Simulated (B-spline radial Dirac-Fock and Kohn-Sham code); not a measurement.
**Ionisation of each subshell: Cf⁵¹⁺**

System: californium as Cf⁵¹⁺, configuration [Kr] 4d10 4f1; nuclear rms radius 5.8435 fm (A = 251).

The run's input, task.json:

```json
{"items": [{
  "Z": 98,
  "q": 51,
  "cfg": [[1, 0, 2], [2, 0, 2], [2, 1, 6], [3, 0, 2], [3, 1, 6], [3, 2, 10], [4, 0, 2], [4, 1, 6], [4, 2, 10], [4, 3, 1]],
  "A": 251,
  "rrms": 5.8435,
  "do": ["binding"]
}]}
```

Command: `python xray_run.py task.json out`

Model: ΔSCF Dirac-Fock with Breit, self-energy and vacuum polarisation, finite nucleus, configuration average. Program: a radial finite-basis atomic code. The model has no electron correlation. Energies are counted from the vacuum level.

All terms are in eV, carry their sign (relaxation lowers the binding energy) and add up to the binding energy; ⟨r⟩ is the mean radius of the orbital in the initial state.

```tsv
subshell	−ε (Koopmans)	relaxation	Breit	QED	binding energy	⟨r⟩ (bohr)
K (1s)	138472.7	-78.90	-601.12	-321.73	137470.9	0.012
L1 (2s)	28721.0	-35.03	-78.77	-55.58	28551.6	0.051
L2 (2p1/2)	27816.9	-41.23	-129.58	-6.22	27639.9	0.041
L3 (2p3/2)	22545.9	-33.96	-66.39	-7.70	22437.8	0.052
M1 (3s)	9295.8	-11.20	-17.11	-13.26	9254.2	0.133
M2 (3p1/2)	8888.0	-12.55	-27.85	-1.92	8845.6	0.124
M3 (3p3/2)	7621.2	-9.99	-13.82	-2.21	7595.1	0.143
M4 (3d3/2)	6997.5	-12.69	-12.24	0.82	6973.4	0.123
M5 (3d5/2)	6751.8	-11.78	-8.38	0.23	6731.9	0.128
N1 (4s)	4066.7	-2.05	-5.28	-4.12	4055.2	0.274
N2 (4p1/2)	3878.3	-2.24	-8.39	-0.57	3867.1	0.269
N3 (4p3/2)	3480.7	-1.71	-4.02	-0.70	3474.3	0.299
N4 (4d3/2)	3187.4	-1.98	-3.43	0.23	3182.2	0.287
N5 (4d5/2)	3111.0	-1.78	-2.26	0.05	3107.0	0.296
N6,7 (4f)	2774.4	-2.22	-0.63	0.20	2771.8	0.271
```

For the deepest level, K (1s), the Breit terms make up -0.437 % of the binding energy, QED -0.234 % and orbital relaxation -0.057 %.

Spin-orbit splittings: 2p 5202.1 eV, 3p 1250.5 eV, 3d 241.5 eV, 4p 392.8 eV, 4d 75.18 eV.

Going to the tabulated ground configuration of the next ion removes an electron from N6,7 (4f), computed at 2771.8 eV. NIST lists 2750 ± 140 eV as the ionisation energy of this species (theoretical), -21.76 eV from the computed value, within the stated uncertainty.
